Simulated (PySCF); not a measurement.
Here is a job for PySCF.
```python
from pyscf import gto, scf

mol = gto.M(
    atom='''
N    -0.00257057    0.00016295    1.38395379
C     0.00286033   -0.00018132   -1.53995306
C     0.01440886    1.12439782    0.66353930
C    -0.01687418   -1.12424154    0.66374596
C    -0.01481043   -1.15986852   -0.71297161
C     0.01745938    1.15970060   -0.71318479
H     0.02606951    2.04296628    1.26508679
H    -0.03076978   -2.04266832    1.26546228
H    -0.02765064   -2.14691273   -1.19244289
H     0.03208109    2.14663188   -1.19283749
''',
    basis='def2-svp',
    charge=-1,
    verbose=4,
)

mf = scf.RHF(mol)
mf.kernel()
```

What does this run give for the total energy, HOMO-LUMO gap, number of basis functions, nuclear repulsion energy, Mulliken (on the basis functions themselves) charges in atom order, HOMO energy?


```
Property                                                                                                                                                        Value
------------------------------------------------------------------  -------------------------------------------------------------------------------------------------
total energy                                                                                                                                             -245.8552 Eh
HOMO-LUMO gap                                                                                                                                                11.88 eV
number of basis functions                                                                                                                                         104
nuclear repulsion energy                                                                                                                                  196.4418 Eh
Mulliken (on the basis functions themselves) charges in atom order  N1 -0.42, C2 -0.20, C3 0.12, C4 0.12, C5 -0.23, C6 -0.23, H7 -0.03, H8 -0.03, H9 -0.04, H10 -0.04
HOMO energy                                                                                                                                                  -2.77 eV
```
